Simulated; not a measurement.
Basis sets compared for C20H28B. The state is a doublet with charge 0. Geometry PBE-D4/def2-SVP. The program on 2 threads of AMD EPYC 7R13 on a shared host and a share (18 GiB) of an NVIDIA H100 80GB HBM3; times are rough, and most runs start from earlier orbitals.

```xyz
49

B    -1.279    0.954    3.046
C     2.522    1.365    1.891
C    -2.613    1.497    0.837
C    -2.178   -0.908    1.389
C     0.164   -0.278    0.544
C    -1.091   -2.427   -0.275
C    -1.636   -0.040   -0.960
C     1.262   -2.138   -0.934
C    -0.111    1.275    0.255
C     2.226    2.090   -0.529
C     0.830    0.266   -1.648
C     2.695   -0.326   -0.004
C    -0.552   -1.621   -2.602
C    -2.313    0.505    1.969
C     2.907    1.127    0.467
C    -1.565    1.333   -0.275
C    -1.195   -0.971    0.199
C     1.271   -0.666   -0.492
C    -0.118   -2.549   -1.450
C    -0.595   -0.162   -2.113
C     0.820    1.626   -0.931
H    -1.157    2.137    3.323
H    -0.707    0.133    3.744
H     2.619    0.563    2.639
H     2.361    2.390    2.259
H    -2.598    2.540    1.216
H    -3.625    1.322    0.406
H    -1.836   -1.620    2.171
H    -3.165   -1.278    1.029
H     0.483   -0.483    1.586
H    -0.758   -3.078    0.563
H    -2.106   -2.778   -0.563
H    -2.651   -0.290   -1.341
H     1.560   -2.791   -0.084
H     2.035   -2.273   -1.722
H     0.055    1.927    1.137
H     2.178    3.112   -0.094
H     2.846    2.171   -1.448
H     1.533    0.232   -2.510
H     2.977   -1.031    0.808
H     3.389   -0.535   -0.847
H    -1.551   -1.925   -2.980
H     0.156   -1.717   -3.454
H    -3.177    0.512    2.702
H     4.010    1.324    0.401
H    -1.683    2.160   -1.006
H    -0.089   -3.600   -1.809
H    -0.910    0.508   -2.943
H     0.360    2.416   -1.562
```

Single mean-field runs in def2-SVP, def2-TZVP are fitted with def2-universal-jkfit.

Binding counts from free atoms (B doublet, C triplet, H doublet) in the same basis, without a counterpoise term.

```
           level  functions  energy (Eh)  HOMO (eV)  LUMO (eV)  binding per atom (eV)  wall time
 PBE-D4/def2-SVP        434    -802.2024      -4.29      -2.20                   4.80       13 s
PBE0-D4/def2-SVP        434    -802.3531      -5.69      -1.02                   4.74       12 s
```

Q: Estimate the rows for PBE-D4/def2-TZVP, PBE0-D4/def2-TZVP (with forces).

A: 
```
                          level  functions  energy (Eh)  HOMO (eV)  LUMO (eV)  binding per atom (eV)  wall time
               PBE-D4/def2-TZVP        819    -803.0227      -4.37      -2.36                   4.72       17 s
PBE0-D4/def2-TZVP (with forces)        819    -803.1600      -5.71      -1.16                   4.67       20 s
```
